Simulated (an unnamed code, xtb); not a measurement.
One start relaxed at several levels (xtb for GFN2-xTB, else the unnamed code in def2-TZVP; the unnamed code runs unrestricted): GeH3O3 (intended: SMILES [OH][Ge]([OH])[OH]), torsions set: O1-Ge2-O3-H6 = 180 deg, O1-Ge2-O4-H7 = 90 deg.

```xyz
7

O      1.1005    -1.4242    -0.0622
Ge     0.5313     0.1866     0.5102
O     -1.2481    -0.0077     0.6612
O      0.7345     1.2861    -0.9004
H      0.6145    -2.1573     0.3116
H     -1.7089     0.7735     0.9609
H     -0.0237     1.3430    -1.4815
```
Charge 0, spin multiplicity 2.

Bonds are judged by distance (1.2 times the sum of covalent radii, 1.32 for bridging hydrogen, 1.5 where pieces are held stiffly; atoms across a flat four-ring of two O, N, S or halogen bridges, and doubly bridged s-block atoms, are not joined).

The multiplicity alone is fixed; the levels may sit in different spatial states.

```json
[
 {"level": "GFN2-xTB", "first stationary point": "minimum", "lowering from it (kcal/mol)": "0.0", "final structure": "same bonds", "point group": "C3", "Ge–O bonds (Å)": "1.799", "O–H bonds (Å)": "0.955 to 0.956", "lowest mode (cm⁻¹)": "151", "rough cost (core-s, shared machine)": "-"},
 {"level": "PBE", "first stationary point": "minimum", "lowering from it (kcal/mol)": "0.0", "final structure": "same bonds", "point group": "C3", "Ge–O bonds (Å)": "1.809", "O–H bonds (Å)": "0.974", "lowest mode (cm⁻¹)": "106", "rough cost (core-s, shared machine)": "300"},
 {"level": "PBE0", "first stationary point": "minimum", "lowering from it (kcal/mol)": "0.0", "final structure": "same bonds", "point group": "C3", "Ge–O bonds (Å)": "1.778", "O–H bonds (Å)": "0.962", "lowest mode (cm⁻¹)": "90", "rough cost (core-s, shared machine)": "400"}
]
```

GFN2-xTB: This xTB method has no spin polarisation; the multiplicity only sets the occupations.
PBE, PBE0: At the end point <S²> = 0.75.
